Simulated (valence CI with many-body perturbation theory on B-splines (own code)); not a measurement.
## Forbidden lines of Th40+

Computed by relativistic CI+MBPT: four valence electrons over a frozen Dirac-Fock core [Kr] 4d10, radial functions for each j: 8 s, 8 p, 9 d, 9 f, 6 g, 3 h, 2 i, with the one-electron correlation potential Σ1, the two-electron term Σ2, the three-electron term Σ3, Breit, model QED; selected CI, second order for the rest (own B-spline code, finite nucleus).

No measured spectrum was set against this ion. As an estimate, large intervals hold to a few tenths of a per cent, small ones and those within an open d or f shell to about a per cent. Core correlation moves these levels by up to 7900 cm⁻¹, and in measured spectra 5 to 20 % of such shifts remained as error; rates that hang on mixing are uncertain with them. Only levels of the ground parity were solved; by the run's estimate the other parity begins above the list, which can be wrong where configurations are misplaced.

Lines 51 to 100 of 120 in falling wavelength, among levels below 338750 cm⁻¹, chosen from the decays that carry over 1 % of a level's rate. Wavelengths and rates use the calculated energies. Weak lines are less certain than strong ones. Lines between different terms over intervals too small for the method are left out, as are lines whose strength nearly cancels. Where a level lies close to another of its J and parity, the split of strength between their lines is uncertain.

Levels are named by their leading jj configuration (3d3/2^4 stands for four electrons in 3d with j = 3/2), which in mixed levels can hold well under half, so a name can repeat and another be missing. Letters in brackets count levels of one name in rising energy.

| λ vac (nm) | Upper | Lower | Type | A (s⁻¹) | Branch % |
| --- | --- | --- | --- | --- | --- |
| 116.0 | (4f5/2^2 4f7/2^2) J=3 [b] | (4f5/2^3 4f7/2) J=2 [b] | M1 | 2.08e+03 | 30.0 |
| 115.7 | (4f5/2^2 4f7/2^2) J=3 [a] | (4f5/2^3 4f7/2) J=3 [b] | M1 | 7.61e+02 | 2.9 |
| 114.3 | (4f5/2^2 4f7/2^2) J=4 [a] | (4f5/2^3 4f7/2) J=3 [a] | M1 | 6.95e+03 | 17.4 |
| 114.0 | (4f5/2^2 4f7/2^2) J=5 [c] | (4f5/2^3 4f7/2) J=5 [b] | M1 | 5.63e+03 | 39.0 |
| 113.7 | (4f5/2^2 4f7/2^2) J=2 [a] | (4f5/2^3 4f7/2) J=2 [a] | M1 | 1.86e+03 | 8.0 |
| 112.9 | (4f5/2^2 4f7/2^2) J=1 | (4f5/2^3 4f7/2) J=2 [b] | M1 | 1.01e+04 | 47.7 |
| 112.8 | (4f5/2^2 4f7/2^2) J=2 [b] | (4f5/2^3 4f7/2) J=3 [b] | M1 | 1.12e+03 | 5.1 |
| 110.1 | (4f5/2^2 4f7/2^2) J=2 [a] | (4f5/2^3 4f7/2) J=3 [a] | M1 | 5.20e+03 | 22.5 |
| 110.0 | (4f5/2^3 4f7/2) J=2 [b] | (4f5/2^4) J=2 | M1 | 3.06e+03 | 96.7 |
| 109.5 | (4f5/2^2 4f7/2^2) J=3 [a] | (4f5/2^3 4f7/2) J=2 [a] | M1 | 1.74e+04 | 65.6 |
| 108.2 | (4f5/2^2 4f7/2^2) J=6 [b] | (4f5/2^3 4f7/2) J=5 [b] | M1 | 5.82e+03 | 53.3 |
| 107.7 | (4f5/2^2 4f7/2^2) J=3 [b] | (4f5/2^3 4f7/2) J=3 [b] | M1 | 1.37e+03 | 19.7 |
| 106.9 | (4f5/2^2 4f7/2^2) J=2 [b] | (4f5/2^3 4f7/2) J=2 [a] | M1 | 1.13e+03 | 5.1 |
| 106.2 | (4f5/2^2 4f7/2^2) J=3 [a] | (4f5/2^3 4f7/2) J=3 [a] | M1 | 6.89e+03 | 25.9 |
| 104.8 | (4f5/2^3 4f7/2) J=6 [b] | (4f5/2^3 4f7/2) J=7 | M1 | 6.58e+02 | 28.9 |
| 103.7 | (4f5/2^2 4f7/2^2) J=2 [b] | (4f5/2^3 4f7/2) J=3 [a] | M1 | 1.70e+03 | 7.7 |
| 101.9 | (4f5/2^3 4f7/2) J=4 [c] | (4f5/2^3 4f7/2) J=4 [a] | M1 | 8.93e+02 | 11.9 |
| 100.1 | (4f5/2^3 4f7/2) J=4 [b] | (4f5/2^3 4f7/2) J=5 [a] | M1 | 3.64e+02 | 7.8 |
| 99.43 | (4f5/2^2 4f7/2^2) J=2 [c] | (4f5/2^3 4f7/2) J=2 [b] | M1 | 6.05e+03 | 31.2 |
| 99.38 | (4f5/2^2 4f7/2^2) J=3 [b] | (4f5/2^3 4f7/2) J=3 [a] | M1 | 2.32e+03 | 33.5 |
| 98.41 | (4f5/2^2 4f7/2^2) J=6 [a] | (4f5/2^3 4f7/2) J=5 [a] | M1 | 3.18e+04 | 91.5 |
| 97.68 | (4f5/2^3 4f7/2) J=4 [a] | (4f5/2^4) J=4 | M1 | 1.57e+04 | 98.5 |
| 97.25 | (4f5/2^2 4f7/2^2) J=2 [a] | (4f5/2^3 4f7/2) J=1 [a] | M1 | 8.42e+03 | 36.4 |
| 94.77 | (4f5/2^2 4f7/2^2) J=5 [a] | (4f5/2^3 4f7/2) J=6 [a] | M1 | 1.42e+03 | 10.0 |
| 94.27 | (4f5/2^2 4f7/2^2) J=4 [a] | (4f5/2^3 4f7/2) J=4 [a] | M1 | 2.19e+04 | 54.7 |
| 93.94 | (4f5/2^3 4f7/2) J=6 [b] | (4f5/2^3 4f7/2) J=6 [a] | M1 | 8.27e+02 | 36.3 |
| 93.78 | (4f5/2^2 4f7/2^2) J=9 | (4f5/2^3 4f7/2) J=8 | M1 | 1.33e+04 | 98.4 |
| 93.24 | (4f5/2^2 4f7/2^2) J=2 [c] | (4f5/2^3 4f7/2) J=3 [b] | M1 | 4.62e+03 | 23.8 |
| 92.71 | (4f5/2^2 4f7/2^2) J=4 [b] | (4f5/2^3 4f7/2) J=3 [b] | M1 | 2.53e+03 | 14.7 |
| 92.29 | (4f5/2^2 4f7/2^2) J=2 [d] | (4f5/2^3 4f7/2) J=2 [b] | M1 | 3.25e+03 | 11.0 |
| 92.26 | (4f5/2^2 4f7/2^2) J=2 [b] | (4f5/2^3 4f7/2) J=1 [a] | M1 | 1.14e+04 | 51.5 |
| 91.09 | (4f5/2^2 4f7/2^2) J=5 [a] | (4f5/2^3 4f7/2) J=4 [a] | M1 | 8.14e+03 | 56.9 |
| 90.76 | (4f5/2^2 4f7/2^2) J=5 [b] | (4f5/2^3 4f7/2) J=6 [a] | M1 | 3.16e+02 | 1.8 |
| 89.19 | (4f5/2^2 4f7/2^2) J=2 [c] | (4f5/2^3 4f7/2) J=2 [a] | M1 | 5.90e+03 | 30.4 |
| 88.66 | (4f5/2^2 4f7/2^2) J=3 [a] | (4f5/2^3 4f7/2) J=4 [a] | M1 | 4.45e+02 | 1.7 |
| 87.38 | (4f5/2^2 4f7/2^2) J=5 [b] | (4f5/2^3 4f7/2) J=4 [a] | M1 | 9.33e+03 | 51.9 |
| 86.98 | (4f5/2^2 4f7/2^2) J=1 | (4f5/2^3 4f7/2) J=1 [a] | M1 | 1.08e+04 | 51.2 |
| 86.96 | (4f5/2^2 4f7/2^2) J=8 [b] | (4f5/2^3 4f7/2) J=7 | M1 | 6.81e+03 | 90.5 |
| 86.95 | (4f5/2^2 4f7/2^2) J=2 [c] | (4f5/2^3 4f7/2) J=3 [a] | M1 | 3.75e+02 | 1.9 |
| 86.94 | (4f5/2^2 4f7/2^2) J=2 [d] | (4f5/2^3 4f7/2) J=3 [b] | M1 | 6.05e+03 | 20.4 |
| 86.49 | (4f5/2^2 4f7/2^2) J=4 [b] | (4f5/2^3 4f7/2) J=3 [a] | M1 | 7.00e+03 | 40.6 |
| 83.88 | (4f5/2^2 4f7/2^2) J=3 [b] | (4f5/2^3 4f7/2) J=4 [a] | M1 | 8.58e+02 | 12.4 |
| 83.41 | (4f5/2^2 4f7/2^2) J=2 [d] | (4f5/2^3 4f7/2) J=2 [a] | M1 | 8.75e+03 | 29.5 |
| 82.66 | (4f5/2^3 4f7/2) J=3 [a] | (4f5/2^4) J=4 | M1 | 4.56e+03 | 71.3 |
| 81.45 | (4f5/2^2 4f7/2^2) J=2 [d] | (4f5/2^3 4f7/2) J=3 [a] | M1 | 7.06e+03 | 23.8 |
| 78.76 | (4f5/2^2 4f7/2^2) J=2 [c] | (4f5/2^3 4f7/2) J=1 [a] | M1 | 7.41e+02 | 3.8 |
| 78.68 | (4f5/2^3 4f7/2) J=4 [c] | (4f5/2^3 4f7/2) J=5 [a] | M1 | 4.54e+02 | 6.0 |
| 77.68 | (4f5/2^3 4f7/2) J=3 [b] | (4f5/2^4) J=4 | M1 | 1.70e+03 | 9.7 |
| 77.21 | (4f5/2^2 4f7/2^2) J=0 [a] | (4f5/2^3 4f7/2) J=1 [a] | M1 | 6.40e+03 | 92.8 |
| 75.34 | (4f5/2^2 4f7/2^2) J=5 [c] | (4f5/2^3 4f7/2) J=6 [a] | M1 | 6.55e+03 | 45.4 |

The run behind this needed 3.5 min of wall time on one thread of Intel Xeon 6975P-C (Granite Rapids). The host was shared with other jobs, which can slow a run.
